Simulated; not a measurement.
Computed with an electronic-structure code on PBE0-D4/def2-TZVP structures; ΔE is electronic, products minus reactants. CCSD(T)/CBS adds triple-zeta CCSD(T) − MP2 to the extrapolated MP2 energy (def2 sets, frozen cores). This one scheme is used for every species. Functionals use def2-TZVPP. B3LYP here is the variant with VWN-RPA as its local correlation; programs differ in this. Each species was taken in one conformer, which may not be the lowest.

Consider the formal exchange of groups at the Si–C bond: `[SiH3]C#CS` + `CCF` → `CC(F)[SiH3]` + `C#CS`.

```json
{"level": "LDA (SPW92)", "ΔE (kcal/mol)": "14.5", "difference from CCSD(T)/CBS": "-1.4"}
{"level": "revPBE-D4", "ΔE (kcal/mol)": "15.3", "difference from CCSD(T)/CBS": "-0.6"}
{"level": "BLYP-D4", "ΔE (kcal/mol)": "15.6", "difference from CCSD(T)/CBS": "-0.3"}
{"level": "BHLYP-D4", "ΔE (kcal/mol)": "16.8", "difference from CCSD(T)/CBS": "0.9"}
{"level": "CAM-B3LYP-D4", "ΔE (kcal/mol)": "15.7", "difference from CCSD(T)/CBS": "-0.2"}
{"level": "PBE-QIDH", "ΔE (kcal/mol)": "17.1", "difference from CCSD(T)/CBS": "1.2"}
{"level": "revPBE", "ΔE (kcal/mol)": "16.7", "difference from CCSD(T)/CBS": "0.8"}
{"level": "PBE0", "ΔE (kcal/mol)": "16.5", "difference from CCSD(T)/CBS": "0.6"}
{"level": "B3LYP", "ΔE (kcal/mol)": "16.9", "difference from CCSD(T)/CBS": "1.0"}
{"level": "r2SCAN0", "ΔE (kcal/mol)": "16.9", "difference from CCSD(T)/CBS": "1.0"}
{"level": "CAM-B3LYP", "ΔE (kcal/mol)": "16.1", "difference from CCSD(T)/CBS": "0.2"}
{"level": "RPA@PBE/def2-TZVPP", "ΔE (kcal/mol)": "16.1", "difference from CCSD(T)/CBS": "0.2"}
{"level": "HF/def2-SVP", "ΔE (kcal/mol)": "18.3", "difference from CCSD(T)/CBS": "2.4"}
{"level": "CCSD(T)/def2-SVP", "ΔE (kcal/mol)": "16.2", "difference from CCSD(T)/CBS": "0.3"}
{"level": "SCS-MP2/def2-QZVPP", "ΔE (kcal/mol)": "17.3", "difference from CCSD(T)/CBS": "1.4"}
{"level": "MP2/CBS(def2)", "ΔE (kcal/mol)": "17.0", "difference from CCSD(T)/CBS": "1.1"}
{"level": "CCSD(T)/CBS", "ΔE (kcal/mol)": "15.9", "difference from CCSD(T)/CBS": "0"}
```

Largest T1 diagnostic among the species: 0.013.

Leaving LDA and LC-ωPBE aside and taking each functional with its dispersion term where it has one, the values, not all of them listed here, spread over 2.5 kcal/mol, from ωB97M-V to B97M-V. LDA lies −1.5 kcal/mol from PBE without D4. The D4 term adds −0.8 kcal/mol with B3LYP and −0.4 kcal/mol with PBE0; it sums over pairs of atoms, weighted by their polarisabilities, and B3LYP, whose exchange is more repulsive, gets the larger term.

CCSD(T)/CBS has its own doubt, a few kJ/mol and more with outer-core shells, so smaller differences from it don't rank the levels.

Wall-clock times of runs on species here (5 to 11 atoms): CCSD(T)/def2-SVP single point (4 runs), 0.8 to 6 s each on 2 to 4 threads; PBE-D4/def2-TZVPP single point (4 runs), 1.2 to 3.7 s each on 2 to 4 threads; CAM-B3LYP-D4/def2-TZVPP single point (4 runs), 1.6 to 4.8 s each on 2 to 4 threads; B97M-V/def2-TZVPP single point (4 runs), 3.1 to 15 s each on 2 to 4 threads; PBE0-D4/def2-TZVP relaxation (4 runs), 7.5 to 29 s each on 2 to 4 threads; CCSD(T)/def2-QZVPP single point, 2.2 min on 2 threads. The processor was Arm Neoverse V1 (where recorded). Some hosts were shared, so the times are rough. The program was a development build.
